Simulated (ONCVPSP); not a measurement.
Building the ONCV potential for iridium (LDA (Perdew-Wang 92), scalar-relativistic).

ONCVPSP 4.0.1 input, shortened (lines: element, Z, core and valence counts, functional; n l f; lmax; l rc ep ncon nbas qcut; lloc lpopt rc5 dvloc0; l nproj debl; icmod fcfact rcfact), LDA (Perdew-Wang 92), scalar-relativistic:

```
  Ir 77.00   10    5  -001012      upf
    1    0    2.00
    2    0    2.00
    2    1    6.00
    3    0    2.00
    3    1    6.00
    3    2   10.00
    4    0    2.00
    4    1    6.00
    4    2   10.00
    4    3   14.00
    5    0    2.00
    5    1    6.00
    5    2    7.00
    6    0    1.50
    6    1    0.50
    2
    0    1.80    0.00    5   10    6.00
    1    1.80    0.00    4    9    9.60
    2    1.75    0.00    5   10    7.70
    2    5    1.75    0.00
    0    2    2.70
    1    3    2.20
    2    0    3.50
    1    0.30    0.00
```

All-electron outer shells of the reference configuration (LDA (PZ), scalar-relativistic, ld1.x):

```csv
shell,level (eV),outermost node (bohr),outermost maximum (bohr)
4d,-291.85,0.21,0.42
5s,-99.28,0.50,0.89
4f,-63.52,–,0.39
5p,-55.91,0.54,1.01
5d,-8.28,0.59,1.31
6s,-7.28,1.17,2.38
6p,-1.87,1.39,3.38
```

Results:

- Cutoffs needed: 22 Ha and 29 Ha (the cutoffs (Ha) at which the residual kinetic energy of the hardest occupied pseudo-wave falls to 1 and 0.1 mHa per electron)
- Ghost test: no bound ghost flagged; no localised positive-energy state flagged
- Largest excitation error: -18 meV (all-electron minus pseudo) for 5s2 5p6 5d7 6s0 6p0, out of 4 test configurations
- rms error of d²Exc/dni dnj: 6.50 mHa without and 0.57 mHa with the model core

Generation and tests took about 4 s on one core of a shared server CPU.
